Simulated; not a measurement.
Results of a calculation; reference values are marked as such.
Ionisation ladder of rhodium, from Rh XXIII to Rh XLIV. Each ion is in the ground configuration listed by NIST, and IE = E(next ion) - E(this ion). Code: a radial shooting solver on a logarithmic mesh with Libxc functionals. Model: scalar-relativistic Kohn-Sham, r2SCAN, spin-polarised, spherical densities, finite nucleus; open shells are filled with parallel spins first (spin-orbit coupling, left out, can overturn this in heavy ions); meta-GGA in the generalised Kohn-Sham scheme; Fermi nuclear charge, rms radius 4.4945 fm.

species,configuration,E (hartree),"IE, Delta-SCF (eV)",<r> HOMO (bohr),"IE, NIST (eV)",kind,error (eV)
Rh XXIII,[Ar] 3d5,-4515.84707,1069.2,0.330,1061,theory,+8.2
Rh XXIV,[Ar] 3d4,-4476.55518,1135.4,0.326,1131,theory,+4.4
Rh XXV,[Ar] 3d3,-4434.82964,1202.7,0.321,1202,theory,+0.7
Rh XXVI,[Ar] 3d2,-4390.62987,1271.1,0.317,1274,theory,-2.9
Rh XXVII,[Ar] 3d1,-4343.91895,1340.2,0.313,1344,theory,-3.8
Rh XXVIII,[Ar],-4294.66616,1559.2,0.345,1544,semi-emp.,+15.2
Rh XXIX,[Ne] 3s2 3p5,-4237.36499,1621.0,0.342,1605,semi-emp.,+16.1
Rh XXX,[Ne] 3s2 3p4,-4177.79582,1681.6,0.340,1678,semi-emp.,+4.0
Rh XXXI,[Ne] 3s2 3p3,-4115.99934,1769.9,0.336,1763,semi-emp.,+6.9
Rh XXXII,[Ne] 3s2 3p2,-4050.95815,1834.2,0.333,1851,semi-emp.,-16.8
Rh XXXIII,[Ne] 3s2 3p1,-3983.55377,1897.3,0.331,1903,semi-emp.,-5.7
Rh XXXIV,[Ne] 3s2,-3913.82859,2058.6,0.339,2063,semi-emp.,-4.4
Rh XXXV,[Ne] 3s1,-3838.17741,2130.0,0.337,2129.2,semi-emp.,+0.8
Rh XXXVI,[Ne],-3759.90144,5073.5,0.121,5018,semi-emp.,+55.5
Rh XXXVII,[He] 2s2 2p5,-3573.45358,5251.0,0.120,5203,semi-emp.,+48.0
Rh XXXVIII,[He] 2s2 2p4,-3380.48315,5423.8,0.119,5406,semi-emp.,+17.8
Rh XXXIX,[He] 2s2 2p3,-3181.16399,5685.5,0.117,5600,semi-emp.,+85.5
Rh XL,[He] 2s2 2p2,-2972.22544,5871.7,0.116,5940,semi-emp.,-68.3
Rh XLI,[He] 2s2 2p1,-2756.44421,6052.9,0.115,6161,semi-emp.,-108.1
Rh XLII,[He] 2s2,-2534.00320,6442.8,0.133,6444,semi-emp.,-1.2
Rh XLIII,[He] 2s1,-2297.23426,6627.5,0.132,6623.3,theory,+4.3
Rh XLIV,[He],-2053.67673,27545,0.0324,27487.0,theory,+58.1

Reference values: NIST Atomic Spectra Database (exp. = measured, semi-emp. = semi-empirical, theory = theoretical value adopted there). Errors are taken from the NIST values before rounding. The ionisation energy per charge of the ion left behind rises most, in proportion, at Rh XLIV ([He]), from 154.13 to 626.02 eV. Against the entries that are not theoretical the mean signed error is +0.1 % and the largest -1.8 %. Open shells are spherical and high-spin; term and fine-structure splittings are not resolved.

Timing: 23 timed runs behind this took 0.02 to 0.12 s of wall time each (median 0.09 s), on one thread (processor not recorded).
